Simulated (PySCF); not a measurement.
Question: What does the PBE0-D3(BJ)/def2-SVP structure of `[SnH3][n]1cccn1` look like in three dimensions?

Answer: 
```xyz
12
C3H6N2Sn angstrom
Sn     2.6123    0.4617   -0.0919
N      0.5468    0.4169    0.1330
C     -0.2701    0.5922    1.2038
C     -1.5675    0.4344    0.7553
C     -1.4239    0.1635   -0.6232
N     -0.1490    0.1551   -0.9843
H      2.9423    1.6695   -1.2461
H      3.0753   -1.0982   -0.5948
H      3.1948    0.8553    1.4672
H      0.1234    0.8136    2.1947
H     -2.4835    0.5057    1.3370
H     -2.2022   -0.0258   -1.3629
```

Orientation and origin are arbitrary. Atoms count from 1 in this order. The 5-membered ring N2–C3–C4–C5–N6 has internal angles of 104.1° to 111.7° (sum 540°, against 540° for a flat polygon); it is planar, 0.00 Å rms from its mean plane, widest ring torsion 0°. The C–C distances run from 1.382 Å (C3–C4, aromatic) to 1.412 Å (C4–C5, aromatic), a spread of 0.030 Å. The 2 C–N bonds span 1.325 Å (C5–N6, aromatic) to 1.358 Å (N2–C3, aromatic), a spread of 0.033 Å. Sn1 (tin bonded to N and 3 H) is distorted tetrahedral (angles from 104.2° to 113.4°).

Bonds between heavy atoms (Å): Sn1–N2 2.078, N2–C3 1.358, C3–C4 1.382, C4–C5 1.412, C5–N6 1.325, N2–N6 1.342.

Level of theory: PySCF 2.14.0, PBE0-D3(BJ)/def2-SVP geometry optimisation, gas phase, def2 core potentials past Kr.

Whether it is a minimum is left open (no frequencies).

Timing: the PBE0-D3(BJ)/def2-SVP geometry optimisation behind this (12 atoms in its input) took 2.1 min of wall time on one thread of Arm Neoverse V1, with a peak memory of 0.54 GiB. The host was shared, so the time is rough.
